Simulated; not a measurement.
# Molecular dynamics of Al16HC

Input file:

```yaml
accuracy: low
crystal:
  lattice:
    - [5.727565, 0.0, 0.0]
    - [0.0, 5.727565, 0.0]
    - [0.0, 0.0, 20.075]
  atoms:
    - { symbol: Al, position: [0.25, 0.25, 0.0498132] }
    - { symbol: Al, position: [0.75, 0.25, 0.0498132] }
    - { symbol: Al, position: [0.25, 0.75, 0.0498132] }
    - { symbol: Al, position: [0.75, 0.75, 0.0498132] }
    - { symbol: Al, position: [0.0, 0.0, 0.1506849] }
    - { symbol: Al, position: [0.5, 0.0, 0.1506849] }
    - { symbol: Al, position: [0.0, 0.5, 0.1506849] }
    - { symbol: Al, position: [0.5, 0.5, 0.1506849] }
    - { symbol: Al, position: [0.25, 0.25, 0.2515567] }
    - { symbol: Al, position: [0.75, 0.25, 0.2515567] }
    - { symbol: Al, position: [0.25, 0.75, 0.2515567] }
    - { symbol: Al, position: [0.75, 0.75, 0.2515567] }
    - { symbol: Al, position: [0.0, 0.0, 0.3524284] }
    - { symbol: Al, position: [0.5, 0.0, 0.3524284] }
    - { symbol: Al, position: [0.0, 0.5, 0.3524284] }
    - { symbol: Al, position: [0.5, 0.5, 0.3524284] }
    - { symbol: C, position: [0.8139659, 0.6559787, 0.5242093] }
    - { symbol: H, position: [0.8193112, 0.6628806, 0.5790039] }
basis:
  ecutwfc: 420.0
kpoints:
  mp_grid: { grid: [2, 2, 1] }
hamiltonian:
  xc: pbe
scf:
  occupations: { method: fermi_dirac, width: 0.1 }
  lower_state_search: "off"
md:
  timestep: 0.5
  n_steps: 500
  ensemble: nve
  initial_velocities: zero
  seed: 115955
  initial_site_velocities:
    - { site: 16, velocity: [0.0, 0.0, -0.024349] }
    - { site: 17, velocity: [0.0, 0.0, -0.024349] }
  constraints: [{ sites: [0, 1, 2, 3] }]
```

Launched with:

```bash
$ dft run input.yaml --threads 1 --pin off --max-ram 3072MiB --backend cpu --events-out ev --progress --plain --runs-dir out
```

It starts from an unrelaxed structure (largest force component 1.46 eV/Å).

Output, in part (step lines):

```
md step     0: t =     0.00 fs  T =   221.0 K  F+E_penalty+E_count = -8855.43481405 eV  E_kin = 0.399990 eV  conserved = -8855.03482455 eV  (13 SCF iters)
md step     1: t =     0.50 fs  T =   225.6 K  F+E_penalty+E_count = -8855.44302010 eV  E_kin = 0.408173 eV  conserved = -8855.03484733 eV  (7 SCF iters)
md step     2: t =     1.00 fs  T =   231.5 K  F+E_penalty+E_count = -8855.45376867 eV  E_kin = 0.418862 eV  conserved = -8855.03490689 eV  (8 SCF iters)
md step     3: t =     1.50 fs  T =   238.2 K  F+E_penalty+E_count = -8855.46612393 eV  E_kin = 0.431142 eV  conserved = -8855.03498151 eV  (8 SCF iters)
md step     4: t =     2.00 fs  T =   245.3 K  F+E_penalty+E_count = -8855.47889975 eV  E_kin = 0.443853 eV  conserved = -8855.03504672 eV  (8 SCF iters)
md step     5: t =     2.50 fs  T =   252.0 K  F+E_penalty+E_count = -8855.49104724 eV  E_kin = 0.455963 eV  conserved = -8855.03508381 eV  (4 SCF iters)
md step     6: t =     3.00 fs  T =   258.0 K  F+E_penalty+E_count = -8855.50194827 eV  E_kin = 0.466863 eV  conserved = -8855.03508523 eV  (4 SCF iters)
md step     7: t =     3.50 fs  T =   263.3 K  F+E_penalty+E_count = -8855.51153548 eV  E_kin = 0.476481 eV  conserved = -8855.03505490 eV  (4 SCF iters)
[... lines left out ...]
md step   499: t =   249.50 fs  T =  1541.6 K  F+E_penalty+E_count = -8857.82519773 eV  E_kin = 2.789683 eV  conserved = -8855.03551503 eV  (3 SCF iters)
md step   500: t =   250.00 fs  T =  1584.6 K  F+E_penalty+E_count = -8857.90337894 eV  E_kin = 2.867495 eV  conserved = -8855.03588387 eV  (9 SCF iters)
```

The steps, from the saved trajectory:

```csv
time (fs),T (K),potential energy less start (eV),conserved less start (meV/atom)
0.0,221,0.000,0.00
8.0,332,-0.202,-0.01
16.0,543,-0.583,-0.01
24.0,891,-1.212,0.00
32.0,1534,-2.376,0.00
40.0,2519,-4.160,-0.06
48.0,2228,-3.631,0.03
56.0,2778,-4.630,-0.10
64.0,2516,-4.155,-0.06
72.0,1770,-2.801,0.06
80.0,2580,-4.270,-0.09
88.0,1869,-2.984,-0.04
96.0,961,-1.340,0.01
104.0,1252,-1.865,-0.03
112.0,1761,-2.787,-0.03
120.0,1901,-3.041,-0.01
128.0,1819,-2.895,-0.21
136.0,989,-1.390,-0.05
144.0,1321,-1.991,-0.02
152.0,1906,-3.055,-0.31
160.0,2033,-3.279,-0.03
168.0,1408,-2.147,-0.01
176.0,1276,-1.910,-0.03
184.0,1381,-2.101,-0.08
192.0,2070,-3.347,-0.04
200.0,1700,-2.675,0.13
208.0,1885,-3.012,-0.04
216.0,1861,-2.968,0.00
224.0,2119,-3.440,-0.30
232.0,1699,-2.675,-0.02
240.0,1099,-1.589,0.00
248.0,1408,-2.148,-0.01
```

All steps were run. The conserved energy stayed within 0.35 meV per atom of its start (net change -0.059 meV per atom), so the integration is sound. A run of 0.25 ps of so small a system gives no equilibrium averages. Limits of this set-up: coarse k mesh, slab without dipole correction, odd electron count without spin, low accuracy level.

Mean squared displacements from the first frame to the last: Al 0.37 Å², C 21.34 Å², H 93.99 Å².

Last frame:

```xyz
18
Lattice="5.7276 0.0000 0.0000 0.0000 5.7276 0.0000 0.0000 0.0000 20.0750" Properties=species:S:1:pos:R:3
Al 1.432 1.432 1.000
Al 4.296 1.432 1.000
Al 1.432 4.296 1.000
Al 4.296 4.296 1.000
Al -0.099 0.149 2.864
Al 2.825 0.072 2.966
Al 0.000 2.791 2.827
Al 2.699 2.852 2.894
Al 1.232 1.587 4.883
Al 4.117 1.302 5.077
Al 1.319 4.407 4.645
Al 4.278 4.212 4.194
Al 0.103 -1.203 7.529
Al 2.246 0.082 6.738
Al 0.783 2.097 7.286
Al 3.660 3.663 7.177
C 4.341 5.199 6.147
H 13.585 6.189 8.590
```

Run time: 21 min on 1 thread of AMD EPYC 9R14 (Zen 4), on a shared host, peak memory 0.82 GiB.
